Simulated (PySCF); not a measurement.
One molecule, a ladder of functionals, a line

Molecule: SMILES [GeH3][S][GeH3], Ge2H6S.

Mapped SMILES: `[GeH3:1][S:2][GeH3:3]` (H(Xn): hydrogen on atom n).

GIAO shieldings (ppm, equivalent atoms averaged) in PySCF on the PBE0-D3(BJ)/def2-SVP geometry, basis pcSseg-2, gas phase, non-relativistic:

| functional | exact exchange (%) | σ(Ge1/Ge3) | σ(S2) |
| --- | --- | --- | --- |
| BLYP | 0 | 1397.9 | 745.5 |
| BP86 | 0 | 1416.2 | 771.5 |
| PBE | 0 | 1428.4 | 779.9 |
| B3LYP | 20 | 1446.9 | 783.7 |
| PBE0 | 25 | 1487.9 | 822.3 |
| BHandHLYP | 50 | 1518.8 | 830.8 |
| HF | 100 | 1633.5 | 896.7 |

Problem. Fit each shielding as a line in the percentage of exact exchange.

Solution. σ(Ge1/Ge3) = 1414.8 + 2.18 x (rms 11.8 ppm); σ(S2) = 767.9 + 1.31 x (rms 13.3 ppm). The functionals also differ in their semilocal parts, which the line can't hold; Hartree–Fock has no correlation at all.

Problem. What does the line predict for mPW1PW91 (25 %), and what does the run give?

Solution. σ(Ge1/Ge3): 1469.3 predicted, 1480.4 computed; σ(S2): 800.6 predicted, 816.9 computed ppm.

Time and hardware: 8 timed runs behind this (inputs of 9 atoms) took 21 to 43 s of wall time each (median 26 s), on one thread of AMD EPYC 7R43. Of these: HF/pcSseg-2 NMR shielding, 21 s; PBE/pcSseg-2 NMR shielding, 43 s. The times give a sense of scale, and aren't a controlled comparison. The hosts were shared, so the times are rough.
